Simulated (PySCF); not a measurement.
CH4GeNP.
Structure used (PBE0-D3(BJ)/def2-SVP), in Å, numbered top down from 1:
```xyz
8
CH4GeNP angstrom
N     -2.3784    1.6732   -0.1270
C     -1.5793    0.8339   -0.0872
Ge    -0.1926   -0.5025   -0.0161
P      1.7344    0.5646   -0.7423
H     -0.1647   -1.0136    1.4308
H     -0.5997   -1.6131   -0.9922
H      2.5728   -0.4833   -0.2460
H      1.8433    1.3313    0.4589
```

Computed at PBE0/pcSseg-1 (PySCF, non-relativistic), with Q(14N) = 0.02044 b, Q(73Ge) = −0.196 b: N1, 14N (I = 1): χzz = -5.313 MHz, η = 0.004; Ge3, 73Ge (I = 9/2): χzz = -51.49 MHz, η = 0.568.

Find the zero-field quadrupole resonance frequencies of 14N at N1.

From ν± = (3/4)|χ|(1 ± η/3) and ν0 = |χ|η/2: ν+ 3.990 MHz, ν− 3.979 MHz, ν0 0.010 MHz (cyano nitrogen).

Find the zero-field quadrupole resonance frequencies of 73Ge at Ge3.

From the eigenvalues of H = χ/[4I(2I − 1)] × [3Iz² − I(I + 1) + η(Ix² − Iy²)], steps between neighbouring levels, labelled as for η = 0: ±1/2↔±3/2 5.244 MHz, ±3/2↔±5/2 4.080 MHz, ±5/2↔±7/2 6.014 MHz, ±7/2↔±9/2 8.353 MHz (germanium bonded to C, P and 2 H).

In a crystal, neighbours and librations shift these lines. Isolated species at its PBE0-D3(BJ)/def2-SVP geometry (one conformer only). The calculation is non-relativistic, for germanium too. A larger basis could move these couplings by a tenth or more.

These values come from a run that also computed NMR shieldings. Hardware: an Arm Neoverse V2 with one thread, no GPU, shared host. Cost: 8.4 s.
